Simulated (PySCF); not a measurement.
The aim was a calculation of C2H5O, charge -1, singlet, at a GFN2-xTB geometry (in this run its highest filled SCF level lies above zero, so its values depend strongly on the basis, on diffuse functions most of all) with MP2/STO-3G (PySCF).

Here is a job for PySCF.
```python
from pyscf import gto, scf, mp

mol = gto.Mole()
mol.atom = '''
    C     1.11701280   -0.45538201    0.16584940
    C     0.08054857    0.68537464    0.06351505
    O    -1.26679294    0.00053142   -0.21741353
    H    -1.54067912   -0.29799928    0.65522787
    H     0.27418481    1.16455386   -0.94448532
    H     2.12245125   -0.01877928    0.23543440
    H     0.95379974   -1.03911597    1.08571755
    H     1.13921864   -1.19286638   -0.66877288
'''
mol.basis = 'sto-3g'
mol.charge = -1
mol.verbose = 4
mol.spin = 2
mol.build()

mf = scf.UHF(mol)
mf.kernel()

pt = mp.MP2(mf)
pt.kernel()
print('E(MP2) = %.10f' % pt.e_tot)
```

The log (banner, timings and long lists left out):

```
PySCF version 2.14.0

[INPUT] verbose = 4
[INPUT] num. atoms = 8
[INPUT] num. electrons = 26
[INPUT] charge = -1
[INPUT] spin (= nelec alpha-beta = 2S) = 2
[INPUT] symmetry False subgroup None
[INPUT] Mole.unit = angstrom
[INPUT] Symbol           X                Y                Z      unit          X                Y                Z       unit  Magmom
[INPUT]  1 C      1.117012800000  -0.455382010000   0.165849400000 AA    2.110848269634  -0.860547280954   0.313409943923 Bohr   0.0
[INPUT]  2 C      0.080548570000   0.685374640000   0.063515050000 AA    0.152214737025   1.295170362322   0.120026049288 Bohr   0.0
[INPUT]  3 O     -1.266792940000   0.000531420000  -0.217413530000 AA   -2.393891713133   0.001004238257  -0.410852027475 Bohr   0.0
[INPUT]  4 H     -1.540679120000  -0.297999280000   0.655227870000 AA   -2.911461582636  -0.563137024518   1.238201223482 Bohr   0.0
[INPUT]  5 H      0.274184810000   1.164553860000  -0.944485320000 AA    0.518134198416   2.200687852705  -1.784818583472 Bohr   0.0
[INPUT]  6 H      2.122451250000  -0.018779280000   0.235434400000 AA    4.010851575241  -0.035487696017   0.444906536301 Bohr   0.0
[INPUT]  7 H      0.953799740000  -1.039115970000   1.085717550000 AA    1.802420286281  -1.963644594962   2.051708818134 Bohr   0.0
[INPUT]  8 H      1.139218640000  -1.192866380000  -0.668772880000 AA    2.152811225599  -2.254190761401  -1.263797582737 Bohr   0.0

nuclear repulsion = 72.1472498905494
number of shells = 14
number of NR pGTOs = 60
number of NR cGTOs = 20
basis = sto-3g
ecp = {}

******** <class 'pyscf.scf.uhf.UHF'> ********
method = UHF
initial guess = minao
damping factor = 0
level_shift factor = 0
DIIS = <class 'pyscf.scf.diis.CDIIS'>
diis_start_cycle = 1
diis_space = 8
diis_damp = 0
SCF conv_tol = 1e-09
SCF conv_tol_grad = None
SCF max_cycles = 50
direct_scf = True
direct_scf_tol = 1e-13
number electrons alpha = 14  beta = 12
Set gradient conv threshold to 3.16228e-05
init E= -151.36848832478

cycle= 1 E= -150.865360285258  delta_E= 0.503  |g|= 0.412  |ddm|= 2.71
cycle= 2 E= -151.011843521714  delta_E= -0.146  |g|= 0.0808  |ddm|= 0.748
cycle= 3 E= -151.021261493388  delta_E= -0.00942  |g|= 0.0389  |ddm|= 0.218
cycle= 4 E= -151.024490760096  delta_E= -0.00323  |g|= 0.018  |ddm|= 0.141
cycle= 5 E= -151.02537476299  delta_E= -0.000884  |g|= 0.00713  |ddm|= 0.0893
cycle= 6 E= -151.025518359147  delta_E= -0.000144  |g|= 0.00213  |ddm|= 0.0391
cycle= 7 E= -151.025530466591  delta_E= -1.21e-05  |g|= 0.000793  |ddm|= 0.0115
cycle= 8 E= -151.025532139073  delta_E= -1.67e-06  |g|= 0.000341  |ddm|= 0.00485
cycle= 9 E= -151.025532489077  delta_E= -3.5e-07  |g|= 0.000145  |ddm|= 0.00239
cycle= 10 E= -151.025532557345  delta_E= -6.83e-08  |g|= 5.57e-05  |ddm|= 0.00106
cycle= 11 E= -151.025532568418  delta_E= -1.11e-08  |g|= 1.55e-05  |ddm|= 0.000492
cycle= 12 E= -151.025532569059  delta_E= -6.41e-10  |g|= 8.51e-06  |ddm|= 8.91e-05
Extra cycle  E= -151.025532569181  delta_E= -1.23e-10  |g|= 5.96e-06  |ddm|= 2.29e-05
converged SCF energy = -151.025532569181  <S^2> = 2.0168966  2S+1 = 3.0112433

******** <class 'pyscf.mp.ump2.UMP2'> ********
nocc = (np.int64(14), np.int64(12)), nmo = (20, 20)
E(UMP2) = -151.136860773625  E_corr = -0.111328204443157
E(SCS-UMP2) = -151.147150506428  E_corr = -0.121617937246631
E_corr(same-spin) = -0.0138183554828742
E_corr(oppo-spin) = -0.0975098489602828
E(MP2) = -151.1368607736
```

**Question.** Why isn't this the intended calculation, and what should change?

**Answer.** The spin was typed as 2, another state of the same parity. The run ends without an error, but with the wrong result: -151.13686 Eh against -151.40335 Eh for the correct input (167.2 kcal/mol). Signs: electrons (alpha, beta) 14, 12 in place of 13, 13; <S^2> 2.02 in place of 0.00; MP2 correlation energy -0.1113 Eh in place of -0.1262 Eh. Mend: spin=0.
```diff
 mol.charge = -1
-mol.spin = 2
 mol.build()
-mf = scf.UHF(mol)
+mf = scf.RHF(mol)
 mf.kernel()
```
